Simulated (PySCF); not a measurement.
Ranking problems on computed properties.

Species are written as SMILES; each is one conformer at its optimised geometry, gas phase, non-relativistic unless stated; the electronic structure was computed with PySCF and density fitting.

The conformers computed, where there is a choice (atom-mapped SMILES and torsion angles):
- `[CH:1]#[C:2][C@H:3]([CH:4][C:5]([CH3:6])=[O:7])[CH:8]=[CH2:9]`: C2–C3–C4–C5 150°, C3–C4–C5–C6 177°, C2–C3–C8–C9 -149°
- `[CH2:1]=[C:2]1[CH:3]=[CH:4][CH2:5][C:6]1[C:7]([CH3:8])=[O:9]`: C5–C6–C7–C8 0°
- `[CH3:1][C:2](=[O:3])[C@H:4]1[CH:5][C@@H:6]2[CH:7]=[CH:8][C@H:9]12`: C1–C2–C4–C5 90°
- `[CH3:1][C:2](=[O:3])[C:4]1=[CH:5][CH2:6][C:7]=[CH:8][CH2:9]1`: C1–C2–C4–C5 1°
- `[CH2:1]=[CH:2][C:3]1=[CH:4][C:5](=[O:6])[CH2:7][CH:8][CH2:9]1`: C1–C2–C3–C4 177°
- `[CH2:1][C:2](=[O:3])[C:4]1=[CH:5][CH2:6][CH:7]=[CH:8][CH2:9]1`: C1–C2–C4–C5 -30°
- `[F:1]/[CH:2]=[CH:3]/[CH2:4][O:5][CH:6][CH2:7][Cl:8]`: C2–C3–C4–O5 128°, C3–C4–O5–C6 -66°, C4–O5–C6–C7 -174°, O5–C6–C7–Cl8 89°
- `[CH:1]#[C:2][C:3]#[C:4][CH2:5][C@@H:6]([OH:7])[CH2:8][CH2:9]`: C4–C5–C6–O7 172°, C5–C6–C8–C9 180°, H–O7–C6–C5 71°

Question: Rank by isotropic g value, highest first (unrestricted B3LYP/pcH-1, mean-field spin–orbit at GFN2-xTB geometries).
A. `C=CC1=CC(=O)C[CH]C1` [radical]
B. `C#C[C@H]([CH]C(C)=O)C=C` [radical]
C. `F/C=C/CO[CH]CCl` [radical]
D. `CC(=O)C1=CC[C]=CC1` [radical]
E. `C=C1C=CC[C]1C(C)=O` [radical]
F. `[CH2]C(=O)C1=CCC=CC1` [radical]
G. `CC(=O)[C@H]1[CH][C@@H]2C=C[C@@H]21` [radical]

Answer: F (2.00487), C (2.00461), B (2.00430), E (2.00381), A (2.00345), G (2.00293), D (2.00229).

Give the two extremes of that set as shifts from the free-electron value 2.002319.

`CC(=O)C1=CC[C]=CC1` [doublet state]: -30 ppm; `[CH2]C(=O)C1=CCC=CC1` [doublet state]: +2560 ppm.

Question: Rank by smallest rotational constant, lowest first (GFN2-xTB).
A. `C#C[C@H]([CH]C(C)=O)C=C` [radical]
B. `C#CC#CC[C@@H](O)C[CH2]` [radical]
C. `CC(=O)[C@H]1[CH][C@@H]2C=C[C@@H]21` [radical]
D. `O([CH]CCl)C/C=C/F` [radical]

Answer: D (0.494 GHz), B (0.588 GHz), A (0.862 GHz), C (1.102 GHz).

Give the two extremes of that set in cm⁻¹.

`F/C=C/CO[CH]CCl` [doublet state]: 0.0165 cm⁻¹; `CC(=O)[C@H]1[CH][C@@H]2C=C[C@@H]21` [doublet state]: 0.0368 cm⁻¹.

Timing: 8 timed runs behind this (inputs of 15 to 18 atoms) took 87 s to 2.3 min of wall time each (median 1.8 min), on one thread of Arm Neoverse V1 or Arm Neoverse V2. The hosts were shared with other jobs, which can slow a run.
